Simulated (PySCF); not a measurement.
acetaldehyde (C2H4O), singlet, geometry from GFN2-xTB.

Input for PySCF:
```python
from pyscf import gto, scf, cc

mol = gto.M(
    atom='''
O     1.20672607    0.36644457    0.00642545
C     0.01248163    0.45228741    0.00327029
H    -0.48852236    1.44192608    0.00875885
C    -0.94393043   -0.69704107   -0.00795782
H    -0.41035964   -1.64366932   -0.01303637
H    -1.58588919   -0.63692185    0.86908767
H    -1.58034451   -0.62436951   -0.88808855
''',
    basis='6-31g',
    verbose=4,
)

mf = scf.RHF(mol)
mf.kernel()

mycc = cc.CCSD(mf)
mycc.diis_space = 3
mycc.kernel()
et = mycc.ccsd_t()
print('E(CCSD(T)) = %.10f' % (mycc.e_tot + et))
```

Task: What does this run give for the coupled-cluster correlation energy (without the perturbative part), SCF-reference HOMO energy, nuclear repulsion energy, MP2 correlation energy, T1 diagnostic, SCF-reference HOMO-LUMO gap?

Result: 
The coupled-cluster correlation energy (without the perturbative part) is -0.3287 Eh. The SCF-reference HOMO energy is -11.49 eV, the nuclear repulsion energy is 70.0715 Eh and the MP2 correlation energy is -0.3077 Eh. The T1 diagnostic is 0.012 and the SCF-reference HOMO-LUMO gap is 15.53 eV.
